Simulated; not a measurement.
Reactions of C₃H₆BClO, SMILES `C=CB(Cl)CO`.

Computed with an electronic-structure code on PBE0-D4/def2-TZVP structures; ΔE is electronic, products minus reactants. CCSD(T)/CBS adds triple-zeta CCSD(T) − MP2 to the extrapolated MP2 energy (def2 sets, frozen cores). This one scheme is used for every species. Functionals use def2-TZVPP. For As, Se outer-core shells are correlated without core-valence functions, which leaves a few kJ/mol of doubt a bond. Scalar relativity is left out up to krypton. One conformer a species, not always the lowest.

```json
{"reaction": "`C=CB(Cl)CO` + `N=CS` → `N=CSCO` + `C=CBCl`", "PBE-D4 (eV)": "0.18", "B2PLYP (eV)": "0.20", "r2SCAN-D4 (eV)": "0.20", "MP2/CBS(def2) (eV)": "0.20"}
{"reaction": "`C=CB(Cl)CO` + HCl → `C=CB(Cl)Cl` + CH₃OH", "PBE-D4 (eV)": "-0.90", "B2PLYP (eV)": "-0.94", "r2SCAN-D4 (eV)": "-0.93", "MP2/CBS(def2) (eV)": "-0.96"}
{"reaction": "`C=CB(Cl)CO` + CH₄ → `C=CB(C)Cl` + CH₃OH", "PBE-D4 (eV)": "0.02", "B2PLYP (eV)": "-0.02", "r2SCAN-D4 (eV)": "0.01", "MP2/CBS(def2) (eV)": "-0.03"}
{"reaction": "`C=CB(Cl)CO` + `CC[SeH]` → `C=C[Se]CC` + `OCBCl`", "PBE-D4 (eV)": "0.42", "B2PLYP (eV)": "0.50", "r2SCAN-D4 (eV)": "0.46", "MP2/CBS(def2) (eV)": "0.44"}
{"reaction": "`C=CB(Cl)CO` + H₂S → `C=CB(S)Cl` + CH₃OH", "PBE-D4 (eV)": "-0.85", "B2PLYP (eV)": "-0.83", "r2SCAN-D4 (eV)": "-0.84", "MP2/CBS(def2) (eV)": "-0.88"}
{"reaction": "`C=CB(Cl)CO` + H₂ → `OCBCl` + ethylene", "PBE-D4 (eV)": "0.04", "B2PLYP (eV)": "-0.05", "r2SCAN-D4 (eV)": "0.04", "MP2/CBS(def2) (eV)": "0.08"}
{"reaction": "`C=CB(Cl)CO` + `B[AsH2]` → `B[AsH]CO` + `C=CBCl`", "PBE-D4 (eV)": "0.34", "B2PLYP (eV)": "0.31", "r2SCAN-D4 (eV)": "0.37", "MP2/CBS(def2) (eV)": "0.30"}
{"reaction": "`C=CB(Cl)CO` + H₂ → `C=CBCl` + CH₃OH", "PBE-D4 (eV)": "-0.16", "B2PLYP (eV)": "-0.30", "r2SCAN-D4 (eV)": "-0.17", "MP2/CBS(def2) (eV)": "-0.18"}
{"reaction": "`C=CB(Cl)CO` + `O[Si](F)(F)F` → `C=CO[Si](F)(F)F` + `OCBCl`", "PBE-D4 (eV)": "0.84", "B2PLYP (eV)": "0.90", "r2SCAN-D4 (eV)": "0.87", "MP2/CBS(def2) (eV)": "1.03"}
{"reaction": "`C=CB(Cl)CO` + NH₃ → `NB(Cl)CO` + ethylene", "PBE-D4 (eV)": "-1.11", "B2PLYP (eV)": "-1.18", "r2SCAN-D4 (eV)": "-1.14", "MP2/CBS(def2) (eV)": "-1.12"}
```

**Question.** Give the CCSD(T)/CBS values in the same order. (Best estimate.)

**Answer.** The program gave: 0.21, -0.90, -0.02, 0.49, -0.81, 0.00, 0.32, -0.22, 0.95, -1.13 eV.

Largest T1 diagnostic: 0.014, for `B[AsH2]`.

Wall times of runs on species here (2 to 13 atoms): PBE-D4/def2-TZVPP single point (22 runs), 0.1 to 5.5 s each on 2 to 4 threads, plus one NVIDIA H100 GPU for one of the runs; r2SCAN-D4/def2-TZVPP single point (22 runs), 0.2 to 9.5 s each on 2 to 4 threads, plus one NVIDIA H100 GPU for one of the runs; CCSD(T)/def2-TZVPP single point (22 runs), 0.1 s to 5.6 min each on 2 to 4 threads, plus one NVIDIA H100 GPU for 3 of the runs; PBE0-D4/def2-TZVP vibrational analysis (16 runs), 0.15 s to 2.3 min each on 2 to 4 threads. They ran on various AMD EPYC and Arm Neoverse processors (where recorded). Some hosts and some GPUs were shared with other jobs. The program was a development build.
